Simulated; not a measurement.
Si₆C⁻, relaxed as a doublet with UKS PBE-D4/def2-SVPD, starting from the GFN1-xTB geometry. Force threshold 0.02 eV/Å.

Another isomer (doublet) lies 0.83 eV lower at PBE0-D4/def2-TZVPD; other spin states weren't run for this one.

Start:

```xyz
7

C    -0.582    0.799    1.248
Si    1.442   -1.512   -1.736
Si    2.582    0.189   -0.803
Si    0.644    1.139   -0.048
Si   -1.628   -0.713    0.474
Si   -1.893    0.475    2.456
Si   -0.564   -0.377   -1.591
```

(1) Estimate the energy that the relaxation releases and the steps that it takes.

(2) Does the start keep its bonding?

(3) Predict the relaxed structure.

Results:

(1) 0.64 eV, in 10 steps; 34 s on 4 threads of Arm Neoverse V1 on a shared host. No frequencies were taken in this run, so the end may be a saddle point.

(2) Bonds formed: Si2–Si4 (atoms count from 1).

(3) 
Cartesian coordinates in Å:
```
C -0.5082 0.7148 1.1503
Si 1.0944 -1.4054 -0.9677
Si 2.6797 0.2502 -0.6795
Si 0.5332 1.0868 -0.3358
Si -1.5346 -0.7322 0.2971
Si -1.5470 0.2460 2.4906
Si -0.7175 -0.1602 -1.9552
```
Bond lengths: 7 × Si–Si 2.31 to 2.63 Å; 3 × C–Si 1.76 to 1.97 Å.
